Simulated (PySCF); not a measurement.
Species: C7H8S.
Geometry (GFN2-xTB, Å), atoms numbered from 1 in this order:
```
atom  x, y, z in Å
C1    -1.831   -1.851    0.657
C2    -1.096   -0.975    0.304
C3    -0.217    0.099   -0.127
C4     1.082   -0.524   -0.564
C5     2.136   -0.689    0.212
C6    -0.121    1.212    0.936
S7    -1.160    2.357   -0.040
C8    -0.889    0.974   -1.205
H9    -2.471   -2.621    0.972
H10    1.083   -0.877   -1.587
H11    3.033   -1.161   -0.149
H12    2.149   -0.367    1.240
H13    0.883    1.614    1.058
H14   -0.555    0.971    1.904
H15   -0.216    1.268   -2.009
H16   -1.817    0.579   -1.614
```

The closed-shell ground state was solved at several levels (PySCF, density fitting, gas phase, non-relativistic).

| level | basis functions | total energy (Eh) | HOMO (eV) | LUMO (eV) | gap (eV) | dipole (D) |
| --- | --- | --- | --- | --- | --- | --- |
| CAM-B3LYP/def2-SVPD | 231 | -669.1640 | -7.80 | 0.73 | 8.53 | 1.72 |
| PBE0/def2-SVPD | 231 | -668.8499 | -6.46 | -0.31 | 6.15 | 1.74 |

Task: What might PBE0/pcSseg-1 (183 basis functions) give for the same quantities?

Result: Total energy -669.1008 Eh, HOMO -6.43 eV, LUMO -0.22 eV, gap 6.21 eV, dipole 1.75 D.

Task: Over all these levels, which gives the widest orbital gap and which the narrowest?

Result: CAM-B3LYP/def2-SVPD (range-separated hybrid) has the widest, 8.53 eV, and PBE0/def2-SVPD (global hybrid, 25 % exact exchange) the narrowest, 6.15 eV. The two share the basis. From the narrowest to the widest the HOMO moves by -1.34 eV and the LUMO by +1.04 eV.

Task: How far do the dipole and the HOMO energy spread over the levels?

Result: The dipole runs from 1.72 to 1.75 D (mean 1.73 D) and the HOMO from -7.80 to -6.43 eV.

One conformer stands for the species.

Wall-clock times with 16 atoms in the input: PBE0/pcSseg-1 NMR shielding, 83 s; TDDFT CAM-B3LYP/def2-SVPD, 1.7 min; TDDFT PBE0/def2-SVPD, 1.9 min. They ran on one thread (processor not recorded). This isn't a like-for-like benchmark.
